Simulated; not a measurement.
Rf I, 104 electrons, occupied as [Rn] 5f14 7s2 7d2 (not the ground configuration). Calculated with a radial shooting solver on a logarithmic mesh with Libxc functionals: Dirac Kohn-Sham, PBE, spin-unpolarised, spherical densities, point nucleus; open shells fill j = l - 1/2 first.

Spin-orbit splittings of the eigenvalues, e(l+1/2) - e(l-1/2), with zeta = 2 splitting/(2l+1) and mean radii in bohr:

shell  occ.  splitting (eV)  zeta (eV)  <r> j=l-1/2  <r> j=l+1/2
2p        6            7211       4807      0.03659      0.04864
3p        6            1714       1143       0.1129       0.1344
3d       10           317.4      126.9       0.1151       0.1211
4p        6           473.5      315.7       0.2574       0.2977
4d       10           81.64      32.66       0.2904       0.3016
4f       14           23.20      6.628       0.2827       0.2880
5p        6           126.8      84.55       0.5390       0.6225
5d       10           18.45      7.379       0.6733       0.7010
5f       14           2.992     0.8547       0.9252       0.9538
6p        6           20.82      13.88        1.254        1.517
6d        0           1.311     0.5243        2.193        2.331
7p        0           2.220      1.480        3.502        4.291
7d        2         0.08821    0.03529        7.786        8.073

Cost: the run behind this took 0.29 s of wall time on one thread (processor not recorded).
